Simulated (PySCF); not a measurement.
An unknown is described by computed data only.

Formula: C8H21GaO.

| Item | Value |
| --- | --- |
| Triplet | lowest triplet excitation (Tamm–Dancoff): 5.49 eV [TDA PBE0/def2-SVPD] |
| 1H NMR | chemical shifts (computed TMS as zero) by class: 3.35 (6 H), 1.13 (9 H), 0.28 (6 H) ppm [GIAO B3LYP/pcSseg-1 (pcSseg-2 on Ga)] |
| 13C NMR | chemical shifts (computed TMS as zero) by class: 61.5 (2 C), 12.9 (3 C), 4.4 (3 C) ppm [GIAO B3LYP/pcSseg-1 (pcSseg-2 on Ga)] |
| UV, strongest line | among the 15 lowest singlet transitions: S9 at 6.51 eV (190 nm, f = 0.020) [TDDFT PBE0/def2-SVPD] |
| Rotational structure | rotational constants A, B, C: 0.946, 0.760, 0.702 GHz [PBE0-D3(BJ)/def2-SVP] |
| UV, first state | lowest singlet excitation: 5.60 eV (221 nm, f = 0.007) [TDDFT PBE0/def2-SVPD] |

Electronic properties: PySCF, gas phase, density fitting. Levels stand in brackets. NMR shifts are as computed; neighbouring signals can stand in another order in a measured spectrum. Geometry: PBE0-D3(BJ)/def2-SVP, one conformer, isolated molecule. The calculation is non-relativistic and has no spin–orbit coupling, an omission that weighs most on gallium. NMR values are class means; diastereotopic atoms form classes of their own.

Question: Propose a structure and show how it fits.

Answer: 8 carbons fall into 3 classes; from least to most shielded: carbon bonded to O and 3 H (61.5 ppm, 2 C), carbon bonded to C and 3 H (12.9 ppm, 3 C, up to 3.0 ppm apart in this geometry), carbon bonded to C, Ga and 2 H (4.4 ppm, 3 C, up to 4.0 ppm apart in this geometry). Hydrogen classes from least to most shielded: 6 H on 2 like atoms (carbon bonded to O and 3 H) (3.35 ppm, a mean of values up to 1.0 ppm apart in this geometry), 9 H on 3 like atoms (carbon bonded to C and 3 H) (1.13 ppm, a mean of values up to 0.6 ppm apart in this geometry), 6 H on 3 like atoms (carbon bonded to C, Ga and 2 H) (0.28 ppm). The optimised geometry has point group C1 and is an asymmetric top. Structure: Ga(OMe2)Et3 (`C[CH2][Ga]([CH2]C)([CH2]C)<-[O](C)C`). The assignments are read from this structure; whether some other isomer fits the data as well wasn't checked. NMR values of atoms bound to Ga lack the spin–orbit term that these neighbours bring.

Wall time of the runs with 31 atoms in the input: B3LYP/pcSseg-1 Ga:pcSseg-2 NMR shielding, 51 s; TDDFT PBE0/def2-SVPD, 1.8 min; PBE0-D3(BJ)/def2-SVP geometry optimisation, 6.9 min. They ran on 2 threads of Intel Xeon 6975P-C. The times give a sense of scale, and aren't a controlled comparison. The hosts were shared, so the times are rough.
